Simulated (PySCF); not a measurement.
Level sweep

Species: C3H10AlN.
Bonds: C1–C2 (double), C2–C3, C3–Al4, Al4–N5. Hydrogens: H6, H7 on C1; H8 on C2; H9, H10 on C3; H11, H12 on Al4; H13, H14, H15 on N5.

PySCF, dipoles from the SCF density, polarisabilities from static response with core orbitals frozen. Geometry: PBE0-D3(BJ)/def2-SVP, one conformer, isolated molecule.

Problem. Compare the levels for these properties.

Solution. 

```tsv
level	μ (D)	α (Å³)	anisotropy (Å³)
LDA/def2-SVPD	3.804	13.00	4.17
PBE/def2-SVPD	3.825	12.72	4.06
B3LYP/def2-SVPD	3.910	12.26	3.73
PBE0/def2-SVPD	3.925	12.15	3.72
BHandHLYP/def2-SVPD	3.997	11.73	3.43
CAM-B3LYP/def2-SVPD	3.981	12.00	3.52
wB97X-D/def2-SVPD	3.981	12.06	3.55
LC-wPBE/def2-SVPD	4.069	11.66	3.39
HF/def2-SVPD	4.119	11.23	3.16
PBE0/6-31G*	4.177	9.83	3.67
PBE0/6-31+G*	4.058	11.42	3.73
PBE0/def2-SVP	4.168	10.35	3.69
PBE0/aug-cc-pVDZ	3.866	12.51	3.80
PBE0/def2-TZVP	3.955	11.61	3.80
PBE0/def2-TZVPD	3.877	12.37	3.75
```

The anisotropy is √(½[(α1 − α2)² + (α2 − α3)² + (α3 − α1)²]). The dipole runs from 3.80 D (LDA/def2-SVPD) to 4.18 D (PBE0/6-31G*). No reference polarisability is at hand; against PBE0 in the largest diffuse basis at hand (def2-TZVPD) the other PBE0 rows deviate by 6-31G* -21%, 6-31+G* -8%, def2-SVP -16%, def2-SVPD -2%, aug-cc-pVDZ +1%, def2-TZVP -6%. In one basis (def2-SVPD) the functionals order the polarisability from HF (lowest) to LDA (highest), a spread of 16%. With PBE0 the polarisability is 10.60 Å³ without diffuse functions (mean of 6-31G*, def2-SVP and def2-TZVP) and 12.11 Å³ with them (mean of 6-31+G*, def2-SVPD, aug-cc-pVDZ and def2-TZVPD).

Run times: 15 timed runs behind this (inputs of 15 atoms) took 10 s to 2.4 min of wall time each (median 58 s), on one thread of Arm Neoverse N1 or Arm Neoverse V1. Among them: TDDFT PBE0/6-31G*, 10 s; TDDFT PBE0/def2-SVP, 24 s; TDDFT PBE0/aug-cc-pVDZ, 55 s; TDDFT CAM-B3LYP/def2-SVPD, 58 s; TDDFT B3LYP/def2-SVPD, 83 s; TDDFT PBE/def2-SVPD, 2.4 min. Each time covers all that its run computed. The hosts were shared with other jobs.
